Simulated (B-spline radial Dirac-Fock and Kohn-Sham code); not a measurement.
## Bk⁵⁺ 4p1/2: cross section and angular parameters

System: Bk⁵⁺, 1s2 2s2 2p6 3s2 3p6 3d10 4s2 4p6 4d10 4f14 5s2 5p6 5d10 5f6 6s2 6p6; threshold 1619.9 eV (orbital energy of the model). These are calculated numbers from a radial finite-basis atomic code; the model is Dirac-Hartree-Slater photoionisation with a Latter tail; cross sections with all multipoles, angular parameters from the dipole term and its interference with E2.

The run's input, task.json:

```json
{"items": [{
  "Z": 97,
  "q": 5,
  "cfg": [[1, 0, 2], [2, 0, 2], [2, 1, 6], [3, 0, 2], [3, 1, 6], [3, 2, 10], [4, 0, 2], [4, 1, 6], [4, 2, 10], [4, 3, 14], [5, 0, 2], [5, 1, 6], [5, 2, 10], [5, 3, 6], [6, 0, 2], [6, 1, 6]],
  "A": 247,
  "rrms": 5.8153,
  "do": "xps",
  "hv": [71.7, 107.0, 162.0, 194.0, 249.0, 278.0, 349.0, 377.0, 404.0, 485.0, 800, 979.0, 1486.9, 1610.0, 2000, 2320.0, 2390.0, 3210.0, 3830.0, 4000, 4500.0, 6000, 7090.0, 8210.0, 8440.0, 9251.7, 9780.0, 10100.0, 12000, 15000]
}]}
```

Launch: `python xray2_run.py task.json out`

For linearly polarised light dσ/dΩ = σ/(4π) [1 + β P₂(cos θ) + (δ + γ cos²θ) sin θ cos φ], with θ from the polarisation vector and φ the angle between the beam and the projection of the electron momentum on the plane normal to the polarisation.

```
hν (eV)  σ (kb)      β      γ       δ
   2000    16.9  0.633  0.554   0.148
   2320    15.7  1.012  0.818   0.070
   2390    15.4  1.068  0.834   0.059
   3210    12.1  1.425  0.683   0.004
   3830    10.0  1.536  0.487  -0.007
   4000    9.53  1.556  0.438  -0.009
   4500    8.20  1.601  0.311  -0.012
   6000    5.48  1.663  0.083  -0.014
   7090    4.25  1.679  0.021  -0.014
   8210       ?      ?      ?       ?
   8440    3.19  1.682  0.020  -0.013
 9251.7    2.72  1.679  0.045  -0.013
   9780    2.46  1.676  0.069  -0.012
  10100    2.32  1.674  0.085  -0.012
  12000    1.68  1.659  0.206  -0.009
  15000    1.09  1.632  0.441  -0.004
```

Problem. Give the values at 8210 eV.

Solution. σ = 3.35 kb, β = 1.682, γ = 0.016, δ = -0.014.
